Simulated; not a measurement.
Species: the holmium ion Ho13+. Configuration: [Kr] 4d10 4f7 5s1 (not the ground configuration).

Method: scalar-relativistic Kohn-Sham, r2SCAN, spin-polarised, spherical densities, finite nucleus; open shells are filled with parallel spins first (spin-orbit coupling, left out, can overturn this in heavy ions); meta-GGA in the generalised Kohn-Sham scheme; Fermi nuclear charge, rms radius 5.2022 fm; computed with a radial shooting solver on a logarithmic mesh with Libxc functionals.

Energy parts (eV):
part                      energy
total                 -341884.74
kinetic                369813.86
electron-nucleus      -823455.41
Hartree                118890.13
exchange-correlation    -7133.32

Orbitals (lengths in bohr, moments of r in powers of bohr; r(max) is where P^2 peaks):
[
 {"orbital": "1s up", "occ.": "1", "eigenvalue (eV)": "-55834.02", "r(max)": "0.01311"},
 {"orbital": "1s down", "occ.": "1", "eigenvalue (eV)": "-55833.89", "r(max)": "0.01311"},
 {"orbital": "2s up", "occ.": "1", "eigenvalue (eV)": "-9581.805", "r(max)": "0.07458"},
 {"orbital": "2s down", "occ.": "1", "eigenvalue (eV)": "-9581.717", "r(max)": "0.07458"},
 {"orbital": "2p up", "occ.": "3", "eigenvalue (eV)": "-8515.690", "r(max)": "0.06061"},
 {"orbital": "2p down", "occ.": "3", "eigenvalue (eV)": "-8515.583", "r(max)": "0.06061"},
 {"orbital": "3s up", "occ.": "1", "eigenvalue (eV)": "-2355.842", "r(max)": "0.2110"},
 {"orbital": "3s down", "occ.": "1", "eigenvalue (eV)": "-2350.607", "r(max)": "0.2109"},
 {"orbital": "3p up", "occ.": "3", "eigenvalue (eV)": "-2028.345", "r(max)": "0.2076"},
 {"orbital": "3p down", "occ.": "3", "eigenvalue (eV)": "-2023.101", "r(max)": "0.2074"},
 {"orbital": "3d up", "occ.": "5", "eigenvalue (eV)": "-1612.094", "r(max)": "0.1699"},
 {"orbital": "3d down", "occ.": "5", "eigenvalue (eV)": "-1608.023", "r(max)": "0.1696"},
 {"orbital": "4s up", "occ.": "1", "eigenvalue (eV)": "-679.1405", "r(max)": "0.4821"},
 {"orbital": "4s down", "occ.": "1", "eigenvalue (eV)": "-668.3749", "r(max)": "0.4823"},
 {"orbital": "4p up", "occ.": "3", "eigenvalue (eV)": "-569.4866", "r(max)": "0.5027"},
 {"orbital": "4p down", "occ.": "3", "eigenvalue (eV)": "-558.8539", "r(max)": "0.5028"},
 {"orbital": "4d up", "occ.": "5", "eigenvalue (eV)": "-420.4106", "r(max)": "0.5173"},
 {"orbital": "4d down", "occ.": "5", "eigenvalue (eV)": "-409.6049", "r(max)": "0.5175"},
 {"orbital": "5s up", "occ.": "1", "eigenvalue (eV)": "-268.7369", "r(max)": "1.028"},
 {"orbital": "5s down", "occ.": "0", "eigenvalue (eV)": "-258.3267", "r(max)": "1.034"},
 {"orbital": "4f up", "occ.": "7", "eigenvalue (eV)": "-254.4351", "r(max)": "0.4946"},
 {"orbital": "4f down", "occ.": "0", "eigenvalue (eV)": "-242.9959", "r(max)": "0.4959"}
]

The highest occupied level is 4f up at -254.44 eV. The configuration is held as typed, so some empty levels lie below it. The electron density at the nucleus is 8.469e+05 e/bohr^3 (large components only).

Cost: the calculation behind this took 0.15 s of wall time on one thread (processor not recorded).
